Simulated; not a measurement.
Gas-phase electronic energies from the program, PBE0-D4/def2-TZVP geometries. CBS: MP2 limit from def2 TZ/QZ plus the TZ coupled-cluster correction, frozen cores. Functionals use def2-TZVPP. One conformer a species, not always the lowest.

Reaction (formal exchange of groups at a B–O bond): `COB[SiH2][SiH3]` + `N=C=C[O][AlH2]` → `[AlH2][O]B[SiH2][SiH3]` + `COC=C=N`

`COB[SiH2][SiH3]`:

Cartesian coordinates in Å:
```
C -1.022 -0.524 -2.638
O -0.943 -0.575 -1.225
B 0.221 -0.696 -0.572
Si 0.204 -0.676 1.449
Si 0.743 1.486 2.175
H -1.486 0.419 -2.929
H -1.650 -1.347 -2.983
H -0.029 -0.602 -3.090
H 1.247 -0.765 -1.205
H -1.118 -1.048 2.028
H 1.237 -1.599 2.005
H 2.086 1.883 1.666
H 0.762 1.578 3.660
H -0.251 2.467 1.659
```

`N=C=C[O][AlH2]`:

Cartesian coordinates in Å:
```
N 1.175 -1.627 1.318
C 0.241 -0.864 1.097
C -0.683 0.060 0.974
O -0.666 1.052 0.047
Al -0.050 1.222 -1.528
H 1.121 -2.517 0.819
H -1.531 0.050 1.651
H 0.605 -0.035 -2.228
H -0.212 2.659 -2.150
```

`[AlH2][O]B[SiH2][SiH3]`:

Cartesian coordinates in Å:
```
Al -2.729 1.423 -0.799
O -1.249 0.686 -1.147
B -0.089 0.071 -1.375
Si 0.598 -1.336 -0.076
Si 1.949 -0.267 1.514
H -4.013 0.775 -1.441
H -2.686 2.693 0.131
H 0.566 0.399 -2.334
H -0.512 -2.010 0.663
H 1.421 -2.386 -0.743
H 2.501 -1.228 2.509
H 1.154 0.757 2.248
H 3.088 0.425 0.850
```

`COC=C=N`:

Cartesian coordinates in Å:
```
C 0.016 -1.457 0.969
O -0.582 -0.743 -0.092
C -0.362 0.606 -0.009
C 0.186 1.273 -0.996
N 0.773 1.901 -1.864
H -0.260 -2.504 0.841
H 1.107 -1.360 0.948
H -0.353 -1.104 1.940
H -0.706 1.134 0.878
H 0.179 2.254 -2.616
```

```
                 species  ωB97M-V energy (Eh)
       `COB[SiH2][SiH3]`           -722.53996
        `N=C=C[O][AlH2]`           -450.99098
`[AlH2][O]B[SiH2][SiH3]`           -926.30856
               `COC=C=N`           -247.22384
```

Problem. Work out ΔE.

Solution. ΔE = (-926.30856) + (-247.22384) − (-722.53996) − (-450.99098) = -0.00146 Eh = -3.8 kJ/mol. CCSD(T)/CBS gives -3.1 kJ/mol.

Largest T1 diagnostic among the species: 0.015.

In def2-TZVPP, CCSD(T) changes the Hartree–Fock value by +9.6 kJ/mol (the triples alone add +1.7 kJ/mol) and MP2 changes it by +9.0 kJ/mol.

Wall-clock times of runs on species here (9 to 14 atoms): PBE0-D4/def2-TZVPP single point (4 runs), 1.2 to 4.9 s each; B97M-V/def2-TZVPP single point (3 runs), 3.7 to 11 s each; wB97M-V/def2-TZVPP single point (4 runs), 4.6 to 17 s each; PBE0-D4/def2-TZVP relaxation (4 runs), 25 s to 3.1 min each; PBE0-D4/def2-TZVP vibrational analysis (3 runs), 66 s to 4.3 min each; CCSD(T)/def2-TZVPP single point (4 runs), 51 s to 16 min each. They ran on 2 to 4 threads of various AMD EPYC and Arm Neoverse processors. The hosts were shared, so the times are rough. The program was a development build.
